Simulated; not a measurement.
The numbers below are computed, except where a source is named.
Ionisation of neutral radium, [Rn] 7s2, to [Rn] 7s1 as the strength of local exchange is varied. Level of theory: Dirac Kohn-Sham, Slater X-alpha exchange (alpha = 2/3 is LDA exchange), no correlation, spin-unpolarised, spherical densities, point nucleus (a radial shooting solver on a logarithmic mesh with Libxc functionals).

alpha  E(Ra) (hartree)  exchange (hartree)  IE (eV)  -e of the level emptied (eV)  <r> of it (bohr)
0.574      -24969.8898           -360.2229    4.397                 2.273 (7s1/2)             5.006
0.607      -24990.6081           -381.2488    4.543                 2.401 (7s1/2)             4.946
0.667      -25028.3217           -419.5657    4.814                 2.641 (7s1/2)             4.842
0.745      -25077.4344           -469.5474    5.178                 2.966 (7s1/2)             4.715
0.783      -25101.3958           -493.9670    5.359                 3.130 (7s1/2)             4.656
0.985      -25229.1523           -624.5397    6.372                 4.058 (7s1/2)             4.373
1.029      -25257.0658           -653.1517    6.603                 4.273 (7s1/2)             4.318
1.047      -25268.4937           -664.8742    6.699                 4.362 (7s1/2)             4.295

NIST Atomic Spectra Database: 5.278 eV (measured). The Delta-SCF value meets it near alpha = 0.77. Spin polarisation and multiplet splitting are left out, so open shells lie too high by an amount that depends on their filling.

Beside tabulated values, note that spin-unpolarised runs miss the spin-polarisation part of the exchange energy of open shells.

Cost: 16 timed runs behind this took 0.14 to 0.16 s of wall time each (median 0.15 s), on one thread (processor not recorded).
